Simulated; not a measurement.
`C=C(C=S)CF` + `[SiH3][SeH]` → `FC[Se][SiH3]` + `C=CC=S`  (substitution at a C–C bond)

Program: an electronic-structure code. Geometries: PBE0-D4/def2-TZVP. ΔE: electronic, gas phase. CBS: MP2 limit from def2 TZ/QZ plus the TZ coupled-cluster correction, frozen cores. DFT in def2-TZVPP. B3LYP here is the variant with VWN-RPA as its local correlation; programs differ in this. For Se outer-core shells are correlated without core-valence functions, which leaves a few kJ/mol of doubt a bond. Scalar relativity is left out up to krypton. One conformer a species, not always the lowest.

| level | ΔE (kcal/mol) |
| --- | --- |
| r2SCAN-D4 | 6.1 |
| ωB97X-V | 6.7 |
| B3LYP | 4.9 |
| CCSD(T)/def2-TZVPP | 6.4 |
| MP2/def2-QZVPP | 6.2 |
| SCS-MP2/def2-QZVPP | 5.9 |
| HF/CBS(def2) | 6.8 |
| CCSD/CBS(def2) | 6.4 |

Question: What does CCSD(T)/CBS give? (Estimate.)

Answer: The calculation gave: +6.1 kcal/mol. The listed levels differ from it by 0.0, 0.6, -1.2, 0.3, 0.1, -0.2, 0.7, 0.3 kcal/mol.

Largest T1 diagnostic among the species: 0.016.

From PBE to PBE0 (25 % exact exchange), in def2-TZVPP and without D4, ΔE moves by +1.4 kcal/mol.

CCSD(T)/CBS has its own doubt, a few kJ/mol and more with outer-core shells, so smaller differences from it don't rank the levels.

Wall times of runs on species here (6 to 11 atoms): PBE0-D4/def2-TZVPP single point (4 runs), 1.4 to 3.4 s each; CCSD(T)/def2-TZVPP single point (4 runs), 10 s to 4 min each. They ran on 2 to 4 threads of AMD EPYC 7B13 or Arm Neoverse V1 (where recorded). Some hosts were shared, and the program was a development build.
